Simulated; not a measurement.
Reactions of `[NH2][SnH]([OH])[CH]=O`.

Isolated molecules relaxed with PBE0-D4/def2-TZVP; ΔE leaves out vibrations. CBS: MP2 limit from def2 TZ/QZ plus the TZ coupled-cluster correction, frozen cores. This one scheme is used for every species. Functionals use def2-TZVPP. def2 core potentials past Kr. For I, Sn outer-core shells are correlated without core-valence functions, which leaves a few kJ/mol of doubt a bond. One conformer a species, not always the lowest.

```json
{"reaction": "`[NH2][SnH]([OH])[CH]=O` + H–F → `O=CF` + `[NH2][SnH2][OH]`", "CCSD(T)/CBS(def2) (eV)": "-0.18"}
{"reaction": "`[NH2][SnH]([OH])[CH]=O` + `CB[SiH2]N` → `O=[CH][SnH2][OH]` + `CB[SiH](N)N`", "CCSD(T)/CBS(def2) (eV)": "-0.48"}
{"reaction": "`[NH2][SnH]([OH])[CH]=O` + `CC(=O)I` → `O=[CH][SnH]([OH])[I]` + `CC(N)=O`", "CCSD(T)/CBS(def2) (eV)": "-1.52"}
{"reaction": "`[NH2][SnH]([OH])[CH]=O` + `BC` → `[NH2][SnH2][OH]` + `CBC=O`", "CCSD(T)/CBS(def2) (eV)": "?"}
{"reaction": "`[NH2][SnH]([OH])[CH]=O` + `[SiH3]S` → `O=CS[SiH3]` + `[NH2][SnH2][OH]`", "CCSD(T)/CBS(def2) (eV)": "-0.25"}
```

(1) Fill in the missing values. (An estimate is asked.)

Largest T1 diagnostic: 0.017, for `O=CS[SiH3]`.

## Answers

(1) The program gave: `[NH2][SnH]([OH])[CH]=O` + `BC` → `[NH2][SnH2][OH]` + `CBC=O`: -0.15 eV.

Wall-clock times of runs on species here (2 to 14 atoms): PBE0-D4/def2-TZVPP single point (14 runs), 0.15 to 7 s each; PBE0-D4/def2-TZVP vibrational analysis (14 runs), 1.2 s to 9.6 min each. They ran on 2 to 4 threads of various AMD EPYC and Arm Neoverse processors (where recorded). Some hosts were shared, so the times are rough. The program was a development build.
